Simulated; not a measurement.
`[SiH3]CBS` + H₂ → `CBS` + SiH₄  (hydrogenolysis of a C–Si bond)

Computed with an electronic-structure code on PBE0-D4/def2-TZVP structures; ΔE is electronic, products minus reactants. CCSD(T)/CBS is the MP2 limit (def2-TZVPP, def2-QZVPP) plus CCSD(T) − MP2 in def2-TZVPP, frozen cores. This one scheme is used for every species. DFT in def2-TZVPP. HSE06 is defined as in plane-wave codes. Each species was taken in one conformer, which may not be the lowest.

Question: Is it downhill or uphill in electronic energy at CCSD(T)/CBS, and by how much? (Estimate.)

Answer: The calculation gave: Downhill: ΔE = -11.1 kJ/mol.

Question: What do these levels give: r2SCAN-D4, PBE0-D4, B2PLYP, PBE, BLYP, r2SCANh, HSE06, CAM-B3LYP, RPA@PBE/def2-TZVPP, CCSD/def2-SVP, HF/CBS(def2), MP2/CBS(def2)? (Estimate.)

Answer: the program gave: r2SCAN-D4 -10.4, PBE0-D4 -12.0, B2PLYP -20.6, PBE -16.8, BLYP -27.7, r2SCANh -13.6, HSE06 -18.8, CAM-B3LYP -27.0, RPA@PBE/def2-TZVPP -16.1, CCSD/def2-SVP -30.1, HF/CBS(def2) -41.2, MP2/CBS(def2) -3.7 kJ/mol.

Largest T1 diagnostic among the species: 0.013.

In def2-TZVPP, CCSD(T) changes the Hartree–Fock value by +27.4 kJ/mol (the triples alone add +5.4 kJ/mol) and MP2 changes it by +34.8 kJ/mol. The D4 term adds +12.5 kJ/mol with B3LYP and +6.9 kJ/mol with PBE0; it sums over pairs of atoms, weighted by their polarisabilities, and B3LYP, whose exchange is more repulsive, gets the larger term. Leaving LDA and LC-ωPBE aside and taking each functional with its dispersion term where it has one, the values, not all of them listed here, spread over 16.1 kJ/mol, from B2PLYP to revPBE-D4. LDA lies +7.0 kJ/mol from PBE without D4.

B3LYP here is the variant with VWN-RPA as its local correlation; programs differ in this.

Wall times of runs on species here (2 to 11 atoms): CCSD(T)/def2-SVP single point (4 runs), 0.1 to 4.4 s each; PBE0-D4/def2-TZVPP single point (4 runs), 0.05 to 4.9 s each; r2SCAN-D4/def2-TZVPP single point (4 runs), 0.2 to 8 s each; CCSD(T)/def2-QZVPP single point (2 runs), 0.15 to 12 s each; CCSD(T)/def2-TZVPP single point (4 runs), 0.1 s to 7.6 min each; PBE0-D4/def2-TZVP vibrational analysis (4 runs), 0.15 s to 3.5 min each. They ran on 2 threads of Arm Neoverse V1 (where recorded). Some hosts were shared, so the times are rough. The program was a development build.
